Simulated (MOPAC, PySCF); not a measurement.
Isomers of C2H5NSi. All species are isolated molecules in the gas phase. One relaxed conformer stands for each flexible species; it need not be the lowest. Strings in code marks are SMILES.

Quantity: vertical ionisation energy (energy after one electron is removed minus that of the parent at the parent's geometry), in eV.

Level 1: B3LYP-D3(BJ)/def2-TZVP (PySCF)
Level 2: M06-2X/def2-TZVP // B3LYP-D3(BJ)/def2-TZVP (PySCF)
Level 3: PBE-D3(BJ)/def2-TZVP // B3LYP-D3(BJ)/def2-TZVP (PySCF)
Level 4: minus the HOMO energy of PM6 // B3LYP-D3(BJ)/def2-TZVP (MOPAC)

| species | level 1 | level 2 | level 3 | level 4 |
|---|---|---|---|---|
| `NC#C[SiH3]` | 8.75 | 8.97 | 8.58 | 9.22 |
| `C[SiH]=C=N` | 7.72 | 7.62 | 7.66 | 7.06 |
| `C1=[SiH]CN1` | 7.50 | 7.39 | 7.50 | 7.01 |
